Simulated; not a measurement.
Species: AlH$_{3}$Se, charge 0, singlet. AlH3Se (SMILES [AlH2][SeH]).
B3LYP-D3(BJ)/def2-TZVP minimum from the program:
```
Al
H 1 1.5733
H 1 1.5738 2 124.44
Se 1 2.3243 2 116.08 3 -180.00
H 4 1.4720 1 92.94 2 -180.00
```

Total energies in hartree. Radicals and triplets start from unrestricted determinants; spin-orbit coupling is neglected. Cores are frozen in correlated methods (noble-gas shells, and filled d and f shells in the p block). No relativity. Where a partner has so few electrons that a lower coupled-cluster level is exact, that level stands in.

```tsv
species	HF/def2-TZVPP	CCSD(T)/def2-TZVPP	HF/def2-QZVPP	CCSD(T)/def2-QZVPP	CCSDT(Q)/def2-TZVPP
1: AlH3Se (SMILES [AlH2][SeH])	-2643.54888	-2643.83306	-2643.60338	-2643.90624	-2643.83449
2: Al (doublet)	-241.87439	-241.92630	-241.88067	-241.93422	-241.92678
3: H (doublet)	-0.49981	-0.49981	-0.49998	-0.49998	-0.49981
4: Se (triplet)	-2399.82719	-2399.94997	-2399.87465	-2400.00689	-2399.95067
```

Problem. Work out the atomisation energy (electronic, to ground-state atoms) in kcal/mol: take Hartree-Fock from def2-QZVPP, extrapolate the CCSD(T) correlation energy as X^-3 (X = 3, 4), and add CCSDT(Q) - CCSD(T) in def2-TZVPP. 1 hartree = 627.51 kcal/mol.

Solution. 
Species 1: correlation (64·(-0.30286) - 27·(-0.28418))/37 = -0.31649; step -0.00143; E1 = -2643.60338 + (-0.31649) + (-0.00143) = -2643.92130
Species 2: correlation (64·(-0.05355) - 27·(-0.05191))/37 = -0.05475; step -0.00048; E2 = -241.88067 + (-0.05475) + (-0.00048) = -241.93590
Species 3: correlation (64·(0.00000) - 27·(0.00000))/37 = 0.00000; step +0.00000; E3 = -0.49998 + (0.00000) + (+0.00000) = -0.49998
Species 4: correlation (64·(-0.13224) - 27·(-0.12278))/37 = -0.13914; step -0.00070; E4 = -2399.87465 + (-0.13914) + (-0.00070) = -2400.01449
-1·E1 +1·E2 +3·E3 +1·E4 = 0.47097 hartree = 295.5 kcal/mol.
